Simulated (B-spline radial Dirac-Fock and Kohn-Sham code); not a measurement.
**Core and valence levels of Cf²⁷⁺**

System: californium as Cf²⁷⁺ in the configuration [Xe] 4f14 5d3; nuclear rms radius 5.8435 fm (A = 251).

Calculated with a radial B-spline solver, using Dirac-Fock energy differences between relaxed states, corrected for Breit and QED terms. The model has no electron correlation. Energies are counted from the vacuum level.

All terms are in eV, carry their sign (relaxation lowers the binding energy) and add up to the binding energy; ⟨r⟩ is the mean radius of the orbital in the initial state.

| subshell | −ε (Koopmans) | relaxation | Breit | QED | binding energy | ⟨r⟩ (bohr) |
| --- | --- | --- | --- | --- | --- | --- |
| K (1s) | 136708.8 | -97.01 | -600.50 | -321.65 | 135689.6 | 0.012 |
| L1 (2s) | 26958.6 | -52.71 | -77.36 | -55.54 | 26773.0 | 0.051 |
| L2 (2p1/2) | 26054.9 | -59.00 | -127.90 | -6.17 | 25861.8 | 0.041 |
| L3 (2p3/2) | 20783.0 | -51.59 | -64.73 | -7.66 | ? | 0.052 |
| M1 (3s) | 7566.2 | -25.19 | -15.98 | -13.05 | 7512.0 | 0.133 |
| M2 (3p1/2) | 7154.2 | -26.90 | -26.64 | -1.85 | 7098.8 | 0.125 |
| M3 (3p3/2) | 5905.9 | -23.03 | -12.70 | -2.12 | 5868.0 | 0.145 |
| M4 (3d3/2) | 5267.8 | -26.80 | -11.62 | 0.86 | 5230.2 | 0.124 |
| M5 (3d5/2) | 5025.9 | -25.55 | -7.80 | 0.27 | 4992.8 | 0.130 |
| N1 (4s) | 2557.6 | -7.43 | -4.07 | -3.58 | 2542.5 | 0.287 |
| N2 (4p1/2) | 2366.5 | -7.66 | -6.77 | -0.43 | 2351.6 | 0.285 |
| N3 (4p3/2) | 2023.3 | -5.98 | -2.89 | -0.52 | 2013.9 | 0.320 |
| N4 (4d3/2) | 1721.2 | -6.45 | -2.32 | 0.26 | 1712.7 | 0.315 |
| N5 (4d5/2) | 1658.8 | -5.97 | -1.36 | 0.11 | 1651.6 | 0.325 |
| N6 (4f5/2) | 1263.5 | -6.95 | -0.45 | 0.25 | 1256.4 | 0.307 |
| N7 (4f7/2) | 1246.5 | -6.68 | -0.01 | 0.19 | 1240.0 | 0.312 |
| O1 (5s) | 1091.0 | -1.05 | -1.23 | -1.05 | 1087.7 | 0.567 |
| O2 (5p1/2) | 1004.2 | -1.06 | -1.93 | -0.11 | 1001.1 | 0.579 |
| O3 (5p3/2) | 903.6 | -0.78 | -0.82 | -0.14 | 901.9 | 0.637 |
| O4,5 (5d) | 769.4 | -0.66 | -0.44 | 0.06 | 768.3 | 0.683 |

Q: Which binding energy belongs in the row of L3 (2p3/2)?

A: 20659.1 eV, the sum of the terms in that row (to rounding).

For the deepest level, K (1s), the Breit terms make up -0.443 % of the binding energy, QED -0.237 % and orbital relaxation -0.071 %.

Spin-orbit splittings: 2p 5202.8 eV, 3p 1230.8 eV, 3d 237.4 eV, 4p 337.7 eV, 4d 61.09 eV, 4f 16.42 eV, 5p 99.23 eV.

Going to the tabulated ground configuration of the next ion removes an electron from O4,5 (5d), computed at 768.3 eV. NIST lists 778 ± 4 eV as the ionisation energy of this species (theoretical), +9.68 eV from the computed value. Where a p, d or f shell is open in either ion the computed value averages over both j values and all terms, while the table refers to the lowest levels; that difference holds spin-orbit splitting (largest in heavy or highly charged ions), term energies where several electrons share open shells, and correlation, and it can reach 10 % or more.
